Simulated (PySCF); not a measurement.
# A series of derivatives of C=CO[SiH3]

Parent skeleton `[CH2:1]=[CH:2][O:3][SiH3:4]`; one hydrogen on atom 1 is replaced by X. Hydrogens on one atom are averaged.

Method: PBE0-D3(BJ)/def2-SVP geometry, GIAO PBE0/pcSseg-1 shieldings, in PySCF 2.14 (one conformer, isolated molecule, no relativistic terms, equivalent nuclei averaged).

References, each an isolated molecule treated in the same way: ¹³C (184.41 ppm), ²⁹Si (351.99 ppm), ¹H (31.27 ppm) against TMS; ¹⁷O (334.56 ppm) against H2O.

Parent (X = H): C1 94.3, C2 158.7, O3 105.5, Si4 -36.8, H(C1) 4.31, H(C2) 6.60, H(Si4) 4.86 ppm. Effects are Δδ = δ(X) − δ(H), positive for deshielding.

Question: Give Δδ (ppm) for X = Br, BH2, Cl, 2-thienyl.

Answer: 
| X | SMILES | C1 | C2 | O3 | Si4 | H(C1) | H(C2) | H(Si4) |
| --- | --- | --- | --- | --- | --- | --- | --- | --- |
| Br | [SiH3]O/C=C\Br | +5.2 | -6.2 | -8.5 | +6.4 | +0.66 | -0.01 | +0.47 |
| BH2 | B/C=C/O[SiH3] | +31.8 | +24.5 | +46.2 | +12.4 | +2.23 | +0.55 | +0.12 |
| Cl | [SiH3]O/C=C/Cl | +23.1 | -7.0 | -17.8 | +10.6 | +1.53 | -0.03 | +0.03 |
| 2-thienyl | [SiH3]O/C=C\c1cccs1 | +18.2 | -15.1 | -2.8 | +7.7 | +1.65 | -0.27 | +0.20 |

Question: Which position responds most, and to which substituents?

Answer: O3: from -17.8 ppm with Cl to +46.2 ppm with BH2.

Experimental scales use liquid or dissolved standards, which lie at an offset from isolated H2O (liquid H2O: subtract about 36 ppm).

Spin–orbit coupling is absent, so the carbon bonded to Br is computed too deshielded.

Cost: 5 timed runs behind this (PBE0/pcSseg-1 NMR shielding; inputs of 10 to 17 atoms) took 6.1 to 62 s of wall time each (median 17 s), on one thread of Arm Neoverse N1 or Arm Neoverse V1. The hosts were shared with other jobs, which can slow a run.
